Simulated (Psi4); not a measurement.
ClGa, charge -1, doublet, geometry from GFN2-xTB (such geometries of metal compounds can be far from the true shape) (a state made from the parent by changing its charge; the spin is typed, not shown lowest) (a gas-phase anion, which may not be bound at this level). Base run: PBE0/aug-cc-pVDZ run with Psi4.

Input for Psi4:
```
memory 2 GB

molecule mol {
-1 2
  Ga   -0.000000   -0.000000   -0.854968
  Cl    0.000000    0.000000    1.559059
}

set basis aug-cc-pvdz
set reference uks

energy('pbe0')
print_variables()
```

Each row names what was changed in the base input (with any setting that the change needs).

| change | ΔE vs base (µEh) | basis functions | orbitals kept | SCF cycles |
|---|---|---|---|---|
| base | 0.0 | 63 | 63 | 10 |
| s_tolerance = 1e-2 (with s_orthogonalization canonical) | 1129 | 63 | 62 | 10 |
| puream = off | -2015 | 68 | 68 | 11 |
| s_tolerance = 1e-5 (with s_orthogonalization canonical) | 0.0 | 63 | 63 | 10 |
| s_orthogonalization = symmetric | 0.0 | 63 | 63 | 10 |
| s_tolerance = 1e-4 (with s_orthogonalization canonical) | 0.0 | 63 | 63 | 10 |
| s_orthogonalization = partialcholesky | 0.0 | 63 | 63 | 10 |
| s_tolerance = 1e-6 (with s_orthogonalization canonical) | 0.0 | 63 | 63 | 10 |
| s_tolerance = 1e-3 (with s_orthogonalization canonical) | 0.0 | 63 | 63 | 10 |

Open shells are given as the SCF converged; they aren't shown to be the lowest states, and a large step between rows can be another state.

A gas-phase anion may not be bound at this level; its values then depend on the basis.
